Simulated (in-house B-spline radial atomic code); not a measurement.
Orbital energies and mean radii along the 18-electron series, configuration [Ne] 3s2 3p6. The effective charge is n√(-2ε), a non-relativistic measure. Computed with a radial B-spline atomic code at the basis-set limit: Dirac-Hartree-Fock, average of the configuration, finite nuclei.

For ions that NIST doesn't list, the configuration is carried over from the isoelectronic series.

```
   ion    Z  energy of 3p3/2 (Eh)  mean radius of 3p3/2 (bohr)  energy of 2p1/2 (Eh)  mean radius of 2p1/2 (bohr)  energy of 3s1/2 (Eh)  mean radius of 3s1/2 (bohr)  effective charge of 3p3/2
 Db87+  105               -489.78                      0.12352              -1448.16                     0.035688               -579.91                      0.11371                     93.894
 Sg88+  106               -500.89                       0.1221              -1488.16                     0.035004               -595.29                      0.11197                     94.953
 Bh89+  107               -512.15                      0.12071              -1529.22                     0.034328               -611.02                      0.11026                     96.014
 Hs90+  108               -523.54                      0.11934              -1571.36                     0.033658                -627.1                      0.10857                     97.076
 Mt91+  109               -535.07                        0.118              -1614.63                     0.032995               -643.52                      0.10691                     98.139
 Ds92+  110               -546.74                      0.11669               -1659.1                     0.032337               -660.31                      0.10526                     99.204
 Rg93+  111               -558.55                       0.1154              -1704.82                     0.031685                -677.5                      0.10364                     100.27
 Cn94+  112               -570.51                      0.11413              -1751.84                     0.031038               -695.09                      0.10204                     101.34
 Fl96+  114               -594.84                      0.11167              -1850.07                     0.029759                -731.5                     0.098891                     103.47
 Mc97+  115               -607.22                      0.11047              -1901.42                     0.029125               -750.37                     0.097343                     104.55
 Lv98+  116               -619.74                      0.10929              -1954.37                     0.028495               -769.69                     0.095814                     105.62
 Ts99+  117                -632.4                      0.10814              -2009.01                     0.027869               -789.49                       0.0943                     106.69
Og100+  118               -645.21                        0.107              -2065.43                     0.027245               -809.78                     0.092803                     107.77
```

Problem. How does the screening of 3p3/2 change?

Solution. Z less the effective charge goes from 11.11 at Z = 105 to 10.23 at Z = 118.

Run times: 13 timed runs behind this needed 0.31 to 0.7 s of wall time each (median 0.38 s), on one thread (processor not recorded).
